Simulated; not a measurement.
Geometry optimisation, RKS PBE-D4/STO-3G.

Input:

```yaml
crystal:
  periodic: [false, false, false]
  atoms:
    - { symbol: "N", position_ang: [2.0731, -2.0736, 0.0162] }
    - { symbol: C, position_ang: [0.9629, -1.3322, 0.0495] }
    - { symbol: O, position_ang: [-0.0476, -1.1033, -0.8455] }
    - { symbol: C, position_ang: [-0.5874, -0.2549, 0.1419] }
    - { symbol: Si, position_ang: [-0.8904, 1.5669, -0.3769] }
    - { symbol: O, position_ang: [0.4617, -0.5267, 1.0076] }
    - { symbol: H, position_ang: [2.5337, -1.914, 0.9048] }
    - { symbol: H, position_ang: [-1.5469, -0.7006, 0.5164] }
    - { symbol: H, position_ang: [-1.3483, 2.4009, 0.8431] }
    - { symbol: H, position_ang: [0.3817, 2.169, -0.8289] }
    - { symbol: H, position_ang: [-1.9272, 1.7116, -1.4078] }
basis:
  gaussian: { orbitals: STO-3G }
hamiltonian:
  xc: pbe
  dispersion: d4
relax:
  f_tol: 0.015
  max_steps: 40
```

Launched with:

```bash
$ dft run input.yaml --threads 1 --pin off --max-ram 2048MiB --backend cpu --events-out ev --progress --plain --runs-dir out
```

Q: Where does it end, and by what steps?

A: It converged. Limits of this set-up: minimal basis. After 6 steps the energy has fallen by 1.273 eV; O6 moved furthest, 0.14 Å.

```tsv
step	energy less start (eV)	largest force component (eV/Å)	accepted
0	0.0000	7.033	yes
1	-1.0922	2.446	yes
2	-1.2596	0.419	yes
3	-1.2620	0.441	yes
4	-1.2715	0.087	yes
5	-1.2727	0.046	yes
6	-1.2728	0.008	yes
```

```xyz
11
Properties=species:S:1:pos:R:3
N 2.089 -2.070 -0.066
C 1.015 -1.326 0.097
O -0.031 -1.109 -0.878
C -0.681 -0.210 0.158
Si -0.893 1.622 -0.365
O 0.439 -0.484 1.144
H 2.629 -1.990 0.865
H -1.641 -0.674 0.522
H -1.363 2.366 0.794
H 0.385 2.141 -0.824
H -1.885 1.676 -1.427
```

The run took 16 s on 1 thread of Intel(R) Xeon(R) Platinum 8488C (Sapphire Rapids), on a shared host, peak memory 0.17 GiB.
